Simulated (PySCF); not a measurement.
CH₃FOPb, neutral, multiplicity 1. Atoms are numbered in the order given.

```xyz
7

Pb     0.1470     0.4600     0.0000
F     -1.8679    -0.0392     0.0000
O      0.7748    -1.5498     0.0000
C     -0.0804    -2.6648     0.0000
H     -0.7428    -2.6966    -0.8864
H      0.5266    -3.5892     0.0000
H     -0.7428    -2.6966     0.8864
```
Charge 0, spin multiplicity 1.

Geometry optimised at B3LYP-D3(BJ)/def2-SVP. The geometry has at least one imaginary mode, so it is a saddle point at that level. The def2 effective core potentials stand for the cores of Pb; spin–orbit coupling is left out. The values are those of a single conformer.

Computed with B3LYP-D3(BJ)/def2-SVP (PySCF).

Frequencies are harmonic and unscaled.

Task: Give all harmonic wavenumbers and intensities. (An estimate is asked for; the answer gives what the named calculation found.)

Result: 
| mode | ν (cm⁻¹) | IR (km/mol) | moving atoms (share of kinetic energy) |
|---|---|---|---|
| 1 | 135i | 0.0 | H 97 % |
| 2 | 109 | 8.1 | F 58 %, C 27 %, H 13 % |
| 3 | 145 | 18.6 | O 54 %, H 19 %, C 15 %, F 9 % |
| 4 | 242 | 6.1 | O 36 %, C 28 %, H 15 %, F 11 %, Pb 10 % |
| 5 | 481 | 65.4 | O 72 %, C 11 %, Pb 9 % |
| 6 | 539 | 55.3 | F 89 %, Pb 8 % |
| 7 | 1100 | 209.0 | O 49 %, C 45 % |
| 8 | 1167 | 0.4 | H 77 %, C 19 % |
| 9 | 1175 | 6.9 | H 73 %, C 20 % |
| 10 | 1462 | 3.5 | H 96 % |
| 11 | 1466 | 2.8 | H 96 % |
| 12 | 1473 | 55.7 | H 89 %, C 10 % |
| 13 | 2970 | 125.1 | H 98 % |
| 14 | 3034 | 55.4 | H 90 %, C 10 % |
| 15 | 3049 | 49.3 | H 90 %, C 10 % |
